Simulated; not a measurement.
The numbers below are computed, except where a source is named.
Polarisability of the arsenic ion As3+, [Ar] 3d10 4s2, at imaginary frequency. Code: a radial shooting solver on a logarithmic mesh with Libxc functionals. Model: non-relativistic Kohn-Sham, LDA (Slater exchange, Perdew-Wang correlation), spin-polarised, spherical densities, point nucleus. Response by self-consistent Sternheimer equations with the Hartree and adiabatic LDA kernel.

w (hartree),alpha1(iw) (bohr^3),alpha2(iw) (bohr^5)
0.00266,6.935,15.29
0.0143,6.930,15.29
0.0360,6.903,15.27
0.0697,6.819,15.21
0.118,6.613,15.07
0.186,6.193,14.76
0.280,5.469,14.13
0.413,4.432,12.99
0.605,3.241,11.10
0.892,2.156,8.450
1.35,1.343,5.486
2.12,0.8015,2.957
3.59,0.4451,1.309
6.94,0.2011,0.4513
17.5,0.05216,0.09163

Static values: alpha1 = 6.935 bohr^3 (1.028 angstrom^3; uncoupled 11.99), alpha2 = 15.29 bohr^5, alpha3 = 62.52 bohr^7. C6 = 21.71, C8 = 302.9, triple-dipole C9 = 105.5 atomic units. One-pole (London) frequency 4 C6 / (3 alpha1^2) = 0.602 hartree, against 1.623 for minus the highest occupied eigenvalue. The dipole shielding factor is 0.909, as the force sum rule N/Z = 0.909 demands.

Timing: the calculation behind this took 0.53 s of wall time on one thread (processor not recorded).
